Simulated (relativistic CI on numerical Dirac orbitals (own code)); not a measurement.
## Slater and spin-orbit integrals, Lv84+

Computed by Dirac-Coulomb-Breit CI, orbitals from a KLI potential per configuration, model QED, unscaled Slater integrals (own radial code, finite nucleus).

Slater integrals F^k, G^k are unscaled and averaged over j, outside the closed core [Ar] 3d10; ζ comes from projecting the Hamiltonian with its Breit term on Σ l·s of the shell.

- 4s²4p²: F^2(4p,4p) = 456420, ζ(4p) = 6.3944e+06 cm⁻¹; <r>(4p) = 0.2135, <r^2>(4p) = 0.05228 (bohr units).
- 4s²4p4d: ζ(4p) = 6.3992e+06, F^2(4p,4d) = 452570, G^1(4p,4d) = 545910, G^3(4p,4d) = 350350, ζ(4d) = 654560 cm⁻¹; <r>(4p) = 0.2135, <r^2>(4p) = 0.05229, <r>(4d) = 0.2158, <r^2>(4d) = 0.0535 (bohr units).
- 4s4p³: F^2(4p,4p) = 456460, G^1(4s,4p) = 582600, ζ(4p) = 6.3905e+06 cm⁻¹; <r>(4s) = 0.1976, <r^2>(4s) = 0.04433, <r>(4p) = 0.2135, <r^2>(4p) = 0.05227 (bohr units).

Averages of the first 10 configurations, taken without configuration mixing, which lowers the lowest level and can move excited configurations by several eV; other configurations of the list can lie among them:

| Configuration | Parity | States | Average energy above the lowest level (eV) |
| --- | --- | --- | --- |
| 4s²4p² | even | 15 | 1581.2 |
| 4s²4p4d | odd | 60 | 2421.0 |
| 4s4p³ | odd | 40 | 2596.7 |
| 4s²4d² | even | 45 | 3266.9 |
| 4s²4p4f | even | 84 | 2870.5 |
| 4p⁴ | even | 15 | 3632.8 |
| 4s4p²4d | even | 300 | 3427.8 |
| 4s²4f² | even | 91 | 4162.6 |
| 4s4p²4f | odd | 420 | 3877.3 |
| 4s²4d4f | odd | 140 | 3711.9 |

The calculation behind this took 1.6 s of wall time on one thread (processor not recorded).
